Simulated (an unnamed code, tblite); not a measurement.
Removing and adding an electron: Mn(dme)(tfac)2 (C14H18F6MnO6). The state is a sextet with charge 0. Geometry: PBE-D4/def2-SVP. The unnamed code, gas phase; energy differences of separate SCF runs; the oxidised species is a quintet (the septet lies 0.62 eV higher at PBE0-D4/def2-TZVP); the reduced species is a quintet (the septet lies 0.10 eV higher at PBE0-D4/def2-TZVP).

```xyz
45

Mn   -0.3954   -0.3375   -0.0202
O    -2.3971   -1.3859    0.3183
C    -2.5620   -2.7805    0.0641
C    -2.9234   -0.9268    1.5725
C    -1.9152   -1.1798    2.6894
O    -0.6429   -0.6562    2.3082
C    -0.1545    0.4362    3.0934
H    -3.6385   -3.0192   -0.0828
H    -2.1567   -3.4067    0.8894
H    -1.9854   -3.0066   -0.8501
H    -3.0834    0.1613    1.4435
H    -3.8962   -1.4225    1.7892
H    -2.2762   -0.7171    3.6334
H    -1.7917   -2.2698    2.8786
H    -0.0480    0.1318    4.1577
H    -0.8161    1.3238    3.0080
H     0.8392    0.6909    2.6805
O    -0.0595    0.5695   -1.8915
C     0.1332    1.8121   -2.0718
C     1.0229    2.2080   -3.2283
C    -0.3993    2.8378   -1.2283
C    -1.1337    2.5679   -0.0695
C    -1.6852    3.7426    0.7579
F    -3.0325    3.6560    0.8526
F    -1.3852    4.9552    0.2452
F    -1.1913    3.7014    2.0229
O    -1.4265    1.4295    0.4318
H     0.8800    1.5051   -4.0711
H     2.0774    2.1120   -2.8907
H     0.8612    3.2500   -3.5626
H    -0.2118    3.8858   -1.4914
O     0.3334   -2.1614   -0.7126
C     1.5006   -2.3397   -1.1950
C     1.6764   -3.5419   -2.0968
C     2.6165   -1.4870   -0.9602
C     2.5690   -0.3292   -0.1656
C     3.8271    0.5588   -0.0901
F     3.6213    1.6973   -0.8053
F     4.9371   -0.0342   -0.5863
F     4.0851    0.9208    1.1819
O     1.5851    0.1392    0.4886
H     1.0830   -3.3844   -3.0223
H     1.2588   -4.4407   -1.6000
H     2.7299   -3.7275   -2.3756
H     3.5704   -1.7384   -1.4392
```

The xTB rows come from tblite. Single mean-field runs in def2-TZVP are fitted with def2-universal-jkfit. The order of the spin states hangs on the level: the doublet lies 0.58 eV below the sextet at LDA (SPW92)/def2-TZVP, but 0.29 eV above it at PBE-D4/def2-TZVP.

```csv
level,−HOMO (eV),vertical IE (eV),−LUMO (eV),vertical EA (eV),HOMO–LUMO gap (eV),IE − EA (eV),remarks
GFN1-xTB,–,12.17,–,8.31,–,3.86,–
GFN2-xTB,–,10.43,–,6.91,–,3.52,–
LDA (SPW92)/def2-TZVP,4.17,6.73,3.08,–,1.09,–,spin-contaminated (⟨S²⟩ 6.17) (+1 quintet)
PBE-D4/def2-TZVP,4.01,6.59,2.73,–,1.28,–,spin-contaminated (⟨S²⟩ 6.18) (+1 quintet)
r2SCAN-D4/def2-TZVP,4.45,6.96,2.53,–,1.92,–,spin-contaminated (⟨S²⟩ 6.27) (+1 quintet)
B97M-V/def2-TZVP,4.62,7.10,2.44,–,2.19,–,spin-contaminated (⟨S²⟩ 6.30) (+1 quintet)
PBE0-D4/def2-TZVP,6.01,7.56,1.75,–,4.26,–,spin-contaminated (⟨S²⟩ 6.30) (+1 quintet)
```

Run but left out: r2SCAN0-D4/def2-TZVP (charge +1 quintet: ⟨S²⟩ 6.36, where a pure state has 6.00); LDA (SPW92)/def2-TZVP, PBE-D4/def2-TZVP, r2SCAN-D4/def2-TZVP, B97M-V/def2-TZVP, PBE0-D4/def2-TZVP, r2SCAN0-D4/def2-TZVP (charge -1 quintet: ⟨S²⟩ 6.59 to 6.96, where a pure state has 6.00).   HOMO and LUMO are the levels of the spin that leaves or enters (xTB has no such levels and no spin-polarisation term). Other spin states of the ions may lie lower, which would lower the ionisation energy or raise the affinity. Raw xTB energy differences between charge states are shifted by several eV; the methods need an empirical correction for them.

Run times: 16 timed runs behind this (inputs of 45 atoms), on 1 to 2 threads of AMD EPYC 7R13, plus one NVIDIA H100 GPU for 10 of the runs. Of these: PBE-D4/def2-TZVP single point in the unnamed code (2 runs), 9.5 to 13 s each on one NVIDIA H100 GPU, with 2 threads; r2SCAN-D4/def2-TZVP single point in the unnamed code (2 runs), 14 s each on one NVIDIA H100 GPU, with 2 threads; PBE0-D4/def2-TZVP single point in the unnamed code (2 runs), 17 s each on one NVIDIA H100 GPU, with 2 threads; B97M-V/def2-TZVP single point in the unnamed code (2 runs), 22 to 23 s each on one NVIDIA H100 GPU, with 2 threads. Each time covers all that its run computed. The hosts and some GPUs were shared with other jobs. The unnamed code was a development build.
